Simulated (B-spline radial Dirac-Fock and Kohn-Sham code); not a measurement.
# Subshell photoionisation cross sections of Cm⁶⁺ against photon energy

System: Cm⁶⁺, 1s2 2s2 2p6 3s2 3p6 3d10 4s2 4p6 4d10 4f14 5s2 5p6 5d10 5f4 6s2 6p6.

Model: independent-particle photoionisation in a Dirac-Hartree-Slater potential with a Latter tail, all multipoles, thresholds from Dirac-Fock ΔSCF. Program: a B-spline atomic structure program. Values are in kb; a dash marks an energy below the computed threshold.

```
hν (eV)   2p3/2     4d5/2       5s    5p1/2     5d5/2
   1020       –       353     18.4     13.6      97.8
   1230       –       313     14.4     11.4      76.7
   1260       –       307     14.0     11.2      74.1
   1330       –       292     12.9     10.6      68.6
   1550       –       244     10.3     8.99      54.2
   2020       –       165     6.97     6.67      34.5
   2060       –       160     6.77     6.53      33.3
   2690       –      97.9     4.56     4.77      20.0
   5150       –      22.8     1.57     1.88      4.66
   6310       –      13.5     1.11     1.35      2.78
   8810       –      5.40    0.617    0.757      1.12
  14400       –      1.23    0.249    0.294     0.261
  15200       –      1.04    0.225    0.264     0.221
  32100    4.80    0.0838   0.0503   0.0506    0.0183
  34400    3.93    0.0656   0.0436   0.0430    0.0143
  52100    1.14    0.0146   0.0179   0.0156   0.00322
 104000   0.134   0.00110  0.00371  0.00260  0.000246
 123000  0.0792  0.000588  0.00250  0.00166  0.000131
```

At 123000 eV the multipoles beyond E1 give 38.9 % of 2p3/2, 60.1 % of 4d5/2, 13.6 % of 5s, 30.9 % of 5p1/2, 60.0 % of 5d5/2.

Run: 11 s of CPU time on 1 thread of Neoverse-N1 (shared host), peak memory 0.43 GiB.
